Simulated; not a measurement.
Compounds of Si with 4 ligands, in which Cl is traded for OH. Quantity: H-O bond dissociation enthalpy, 298 K, in kcal/mol. Geometries: B3LYP-D3(BJ)/def2-TZVP minima from the program, one conformer each, not searched for the lowest. Frequencies are from the program. Valence correlation only, unless marked. Open shells are spin-unrestricted. No spin-orbit coupling. Non-relativistic. Basis-set limits of correlation are two-point, X^-3; Hartree-Fock from the larger set. [CCSD(T)-MP2]/basis is that difference in the basis named. Rows marked 298 K are enthalpies with B3LYP-D3(BJ) harmonic zero-point and thermal terms. The first level has limits of its own.

```
n(OH)                                species (SMILES)  RI-MP2/CBS(cc-pV(T+d)Z,cc-pV(Q+d)Z)+[CCSD(T)-MP2]/cc-pV(T+d)Z  PBE/def2-TZVPD  B3LYP-D3(BJ)/def2-TZVPD (unnamed code + dftd3)
-----  ----------------------------------------------  ----------------------------------------------------------------------  -----------------------  ----------------------------------------
1      O[Si](Cl)(Cl)Cl, to [O][Si](Cl)(Cl)Cl + H atom                                                                   125.2                    115.9                                     118.5
2        O[Si](O)(Cl)Cl, to [O][Si](O)(Cl)Cl + H atom                                                                   124.8                    115.4                                     118.0
3          O[Si](O)(O)Cl, to [O][Si](O)(O)Cl + H atom                                                                       ?                        ?                                         ?
4            O[Si](O)(O)O, to [O][Si](O)(O)O + H atom                                                                   122.6                    113.9                                     115.9
```

Problem. Fit a straight line through the known rows at each level by least squares, predict the withheld row (n(OH) = 3), and compare with the run.

Solution. 
- The known rows have mean n(OH) = 2.33333 and Σ(n(OH) - mean)² = 4.6667.
- RI-MP2/CBS(cc-pV(T+d)Z,cc-pV(Q+d)Z)+[CCSD(T)-MP2]/cc-pV(T+d)Z: mean 124.200, Σ(n(OH) - mean)(y - mean) = -4.200, slope -0.900 kcal/mol a step; the line gives 124.200 + (-0.900)×(3 - 2.33333) = 123.6; the run gives 124.3, +0.7 from the line, whose largest residual on the known rows is 0.3.
- PBE/def2-TZVPD: mean 115.067, Σ(n(OH) - mean)(y - mean) = -3.167, slope -0.679 kcal/mol a step; the line gives 115.067 + (-0.679)×(3 - 2.33333) = 114.6; the run gives 114.8, +0.2 from the line, whose largest residual on the known rows is 0.1.
- B3LYP-D3(BJ)/def2-TZVPD: mean 117.467, Σ(n(OH) - mean)(y - mean) = -4.167, slope -0.893 kcal/mol a step; the line gives 117.467 + (-0.893)×(3 - 2.33333) = 116.9; the run gives 117.5, +0.6 from the line, whose largest residual on the known rows is 0.2.
- PBE minus the first level along the series: -9.3, -9.4, -9.5, -8.7 kcal/mol.
